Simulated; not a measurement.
Reactions of C₂H₇BS₂, SMILES `CCB(S)S`.

Isolated molecules relaxed with PBE0-D4/def2-TZVP; ΔE leaves out vibrations. CCSD(T)/CBS adds triple-zeta CCSD(T) − MP2 to the extrapolated MP2 energy (def2 sets, frozen cores). This one scheme is used for every species. DFT in def2-TZVPP. Triplets are unrestricted, without spin–orbit coupling. def2 core potentials past Kr. For Br, Ge, Sn outer-core shells are correlated without core-valence functions, which leaves a few kJ/mol of doubt a bond. Scalar relativity is left out up to krypton. Each species was taken in one conformer, which may not be the lowest.

| reaction | CCSD(T)/CBS(def2) (kcal/mol) |
| --- | --- |
| `CCB(S)S` + `C[CH2][Ge][OH]` → `OB(S)S` + `C[CH2][Ge][CH2]C` | ? |
| `CCB(S)S` → `[CH2]` (triplet) + `CB(S)S` | 101.7 |
| `CCB(S)S` + CH₃OH → `COB(S)S` + `CC` | ? |
| `CCB(S)S` → `SBS` + `C=C` | 33.8 |
| `CCB(S)S` + `[SH][SnH3]` → `C[S][SnH3]` + `CB(S)S` | 1.4 |
| `CCB(S)S` + `O[SiH3]` → `[SiH3]OB(S)S` + `CC` | -26.6 |
| `CCB(S)S` + `FCCF` → `FB(S)S` + `CCCCF` | -39.9 |
| `CCB(S)S` + NH₃ → `CCB(N)S` + H₂S | ? |
| `CCB(S)S` + `[SiH3][SiH2]Br` → `CCB(S)Br` + `[SiH3][SiH2]S` | 6.6 |
| `CCB(S)S` + H₂ → `CB(S)S` + CH₄ | -18.6 |

**Question.** Fill in the missing values. (Estimate.)

**Answer.** The program gave: `CCB(S)S` + `C[CH2][Ge][OH]` → `OB(S)S` + `C[CH2][Ge][CH2]C`: +1.2 kcal/mol; `CCB(S)S` + CH₃OH → `COB(S)S` + `CC`: -27.7 kcal/mol; `CCB(S)S` + NH₃ → `CCB(N)S` + H₂S: -8.8 kcal/mol.

Largest T1 diagnostic: 0.014, for `SBS`.

Wall times of runs on species here (2 to 15 atoms): PBE0-D4/def2-TZVPP single point (26 runs), 0.05 to 20 s each on 2 to 4 threads, plus one NVIDIA H100 GPU for one of the runs; PBE0-D4/def2-TZVP vibrational analysis (22 runs), 0.15 s to 3.9 min each on 2 to 4 threads, plus one NVIDIA H100 GPU for one of the runs. They ran on various AMD EPYC, Arm Neoverse and Intel Xeon processors (where recorded). Some hosts and some GPUs were shared, and the program was a development build.
